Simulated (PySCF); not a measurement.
The numbers are results of PySCF with B3LYP-D3(BJ)/def2-TZVP // B3LYP-D3(BJ)/def2-SVP, not measurements. Gas-phase values, no solvent. One relaxed conformer stands for a flexible species; it need not be the lowest. B3LYP has the VWN-RPA correlation part, as in Gaussian. Delta-SCF ions had no search for a lower state. 

Reference species: [B(Cl)3(N(CH3)3)] (neutral, multiplicity 1).

The HOMO–LUMO gap is 7.81 eV, the S1 oscillator strength comes out as 0.000 and the vertical ionisation energy (Delta-SCF) is 9.70 eV.

Changed species: [B(Cl)3(H2O)] (adduct with H2O; the reference has adduct with N(CH3)3).

Predict the effect on the HOMO–LUMO gap, S1 oscillator strength and vertical ionisation energy (Delta-SCF).

the HOMO–LUMO gap falls by 0.58 eV, to 7.23 eV; the S1 oscillator strength hardly moves; the vertical ionisation energy (Delta-SCF) rises by 0.69 eV, to 10.39 eV.
